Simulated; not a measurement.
Ideal-gas functions of `Ic1ccsc1` at 500 K and 1 bar, from a frequency run at PBE0-D4/def2-TZVP.

Molar mass 210.04 g/mol, point group Cs (symmetry number 1), electronic degeneracy 1, moments of inertia 70.522, 719.104, 789.626 u Å². Harmonic wavenumbers (cm⁻¹, unscaled): 171, 211, 280, 470, 605, 639, 694, 790, 823, 882, 898, 900, 1104, 1112, 1224, 1395, 1447, 1547, 3241, 3269, 3277.

Use S(trans) = R[1.5 ln M + 2.5 ln T − 1.1517]; rotational temperatures θ = 24.2544 K / I; S(rot) = R[ln(√π/σ · √(T³/θAθBθC)) + 1.5]; for each mode x = 1.438777 ν̃/T, S = R[x/(eˣ − 1) − ln(1 − e⁻ˣ)] and H = RT x/(eˣ − 1); 1 cm⁻¹ = 0.0119627 kJ/mol; R = 8.31446 J/(mol·K).

**Question.** By hand: the entropy, in J/(mol·K).

**Answer.** Translation 186.3. Rotation: θ = 0.3439, 0.0337, 0.0307 K, giving 127.8. Vibration, mode by mode: 14.29, 12.59, 10.33, 6.41, 4.68, 4.33, 3.82, 3.07, 2.85, 2.50, 2.41, 2.40, 1.50, 1.48, 1.14, 0.77, 0.68, 0.53, 0.01, 0.01, 0.01, in all 75.8. Electronic 0.0. Sum 389.9 J/(mol·K).

**Question.** By hand: H − E and G − E in kJ/mol, counted from the electronic energy.

**Answer.** Zero-point energy ½ × 24979 × 0.0119627 = 149.4; thermal vibration 22.3; translation, rotation and pV give 4 RT = 16.6. H − E = 188.3 kJ/mol, and G − E = 188.3 − 500 × 389.9/1000 = -6.6 kJ/mol.

Vibration gives 19 % of the entropy.

Wall times of runs on this molecule (9 atoms): PBE0-D4/def2-TZVP relaxation, 43 s; PBE0-D4/def2-TZVP vibrational analysis, 3.7 min. They ran on 4 threads of Arm Neoverse V1. The hosts were shared with other jobs. The program was a development build.
